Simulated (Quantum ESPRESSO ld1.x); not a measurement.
Species: the nobelium ion No3+. Configuration: [Rn] 5f13. All-electron calculation, Dirac Kohn-Sham, revPBE, spin-unpolarised, spherical densities, point nucleus; open shells are shared between the two j in proportion to 2j + 1. Program: ld1.x of Quantum ESPRESSO 7.5.

Unscreened Slater integrals over Kohn-Sham orbitals (eV). Large and small components are both included.

integral,value
"F0(5f7/2,5f7/2)",24.196
"F2(5f7/2,5f7/2)",11.964
"F4(5f7/2,5f7/2)",7.8092
"F6(5f7/2,5f7/2)",5.7351
"F0(5f7/2,5f5/2)",24.563
"F2(5f7/2,5f5/2)",12.155
"F4(5f7/2,5f5/2)",7.9398
"G2(5f7/2,5f5/2)",12.132
"G4(5f7/2,5f5/2)",7.9276
"G6(5f7/2,5f5/2)",5.8252
"F0(5f7/2,6p3/2)",17.949
"F2(5f7/2,6p3/2)",7.4711
"G2(5f7/2,6p3/2)",4.4539
"G4(5f7/2,6p3/2)",3.3382
"F0(5f7/2,6p1/2)",20.442
"G4(5f7/2,6p1/2)",4.9246
"F0(5f7/2,6s1/2)",21.808
"G3(5f7/2,6s1/2)",6.6428
"F0(5f5/2,5f5/2)",24.945
"F2(5f5/2,5f5/2)",12.367
"F4(5f5/2,5f5/2)",8.0872
"F0(5f5/2,6p3/2)",18.080
"F2(5f5/2,6p3/2)",7.3710
"G2(5f5/2,6p3/2)",4.2106
"G4(5f5/2,6p3/2)",3.1841
"F0(5f5/2,6p1/2)",20.640
"G2(5f5/2,6p1/2)",6.5470
"F0(5f5/2,6s1/2)",22.051
"G3(5f5/2,6s1/2)",6.5005
"F0(6p3/2,6p3/2)",15.533
"F2(6p3/2,6p3/2)",8.5104
"F0(6p3/2,6p1/2)",16.779
"G2(6p3/2,6p1/2)",8.2980
"F0(6p3/2,6s1/2)",17.365
"G1(6p3/2,6s1/2)",9.7108
"F0(6p1/2,6p1/2)",18.553
"F0(6p1/2,6s1/2)",19.433
"G1(6p1/2,6s1/2)",13.407
"F0(6s1/2,6s1/2)",20.488

The calculation behind this needed 2.2 s on one thread (processor not recorded).
